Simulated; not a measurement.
Values are calculated unless marked as measured or tabulated.
Tc, 43 electrons, occupied as [Kr] 4d5 5s1 5d1 (not the ground configuration). Code: a radial shooting solver on a logarithmic mesh with Libxc functionals. Model: Dirac Kohn-Sham, PBE, spin-unpolarised, spherical densities, finite nucleus; open shells fill j = l - 1/2 first; Fermi nuclear charge, rms radius 4.4112 fm.

Unscreened Slater integrals over Kohn-Sham orbitals (eV). Large and small components are both included. Empty in this configuration: 5p1/2.

F0(5d3/2,5d3/2): 2.4356
F2(5d3/2,5d3/2): 1.2895
F0(5d3/2,5s1/2): 3.1214
G2(5d3/2,5s1/2): 0.19687
F0(5d3/2,4d5/2): 3.1838
F2(5d3/2,4d5/2): 0.27154
G2(5d3/2,4d5/2): 0.064181
G4(5d3/2,4d5/2): 0.048522
F0(5d3/2,4d3/2): 3.1848
F2(5d3/2,4d3/2): 0.26763
G0(5d3/2,4d3/2): 0.061009
G2(5d3/2,4d3/2): 0.064021
F0(5d3/2,5p1/2): 3.0718
G1(5d3/2,5p1/2): 0.62420
F0(5s1/2,5s1/2): 7.9945
F0(5s1/2,4d5/2): 9.6049
G2(5s1/2,4d5/2): 1.9934
F0(5s1/2,4d3/2): 9.6244
G2(5s1/2,4d3/2): 1.9468
F0(5s1/2,5p1/2): 6.9077
G1(5s1/2,5p1/2): 4.3634
F0(4d5/2,4d5/2): 14.738
F2(4d5/2,4d5/2): 7.2475
F4(4d5/2,4d5/2): 4.6907
F0(4d5/2,4d3/2): 14.819
F2(4d5/2,4d3/2): 7.2895
G2(4d5/2,4d3/2): 7.2871
G4(4d5/2,4d3/2): 4.7174
F0(4d5/2,5p1/2): 7.7830
G3(4d5/2,5p1/2): 0.90392
F0(4d3/2,4d3/2): 14.903
F2(4d3/2,4d3/2): 7.3332
F0(4d3/2,5p1/2): 7.7935
G1(4d3/2,5p1/2): 1.1409
F0(5p1/2,5p1/2): 6.1933

The run behind this took 0.23 s (wall time) on one thread of Arm Neoverse N1. The host was shared, so the time is rough.
